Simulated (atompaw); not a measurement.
# Pseudopotential generation for rubidium (Rb): PAW (atompaw), PBEsol, scalar-relativistic.

The input file (atompaw 4.2.0.5):

```
Rb 37
GGA-PBESOL scalarrelativistic loggrid 1500 logderivrange -4 5 226
5 5 3 0 0 0
5 0 1
5 1 0
0 0 0
c
c
c
v
v
c
c
v
v
c
2
3.00 2.60 2.25 2.30
n
n
y
0.25
n
custom rrkj gramschmidtortho sinc
3 0 troulliermartins
2.60
2.65
2.80
3.00
2.80
PWSCFOUT
UPFDX 0.0125d0 UPFXMIN -7.d0 UPFZMESH 37.d0
END
```

Command:

```bash
atompaw < Rb.input > Rb.log
```

The program printed (summary file):

```
[... start of the log left out ...]
 Total energy
   Total                    :    -5958.68664686066677
   Valence                  :     -236.08383987475833

 PAW parameters:
       lmax =            2
         rc =    3.0189097798749014
        irc =         1115
   rc_shape =    2.6121735682659590
    rc_vloc =    2.2602325483917931
    rc_core =    2.3186979158961778
   Vloc: Norm-conserving Troullier-Martins with l= 3;e=   0.0000E+00
   Projector type: RRKJ pseudization + Gram-Schmidt ortho.
   Sinc^2 compensation charge shape zeroed at   2.6122E+00

 Number of basis functions     5
 No.   n  nodes  l      Energy         Cp coeff         Occ
  1    4    3    0   -0.2345034E+01  0.1000000E+01  0.2000000E+01
  2    5    4    0   -0.1633495E+00 -0.1286280E+00  0.1000000E+01
  3    4    2    1   -0.1174395E+01  0.1000000E+01  0.6000000E+01
  4    5    3    1   -0.5418495E-01 -0.8364702E+00  0.0000000E+00
  5  999    1    2    0.2500000E+00  0.1000000E+01  0.0000000E+00

 Eigenvalues of overlap operator (in the basis of projectors):
    1       -3.42720833E+00
    2        1.16154106E-01
    3        2.40100920E+00
    4        2.24548563E+01
    5        1.81324640E+02

The overlap operator has at least one negative eigenvalue!
It might be not positive definite...
Program is stopping.
This probably means that your projectors are too similar
or that your PAW basis is incomplete.
Advice: try to change your input parameters (f.i. : reference energies).
```

The run stopped because the overlap operator built from these waves and projectors is not positive definite.

The run took about 5.8 s on one core of a shared server CPU.
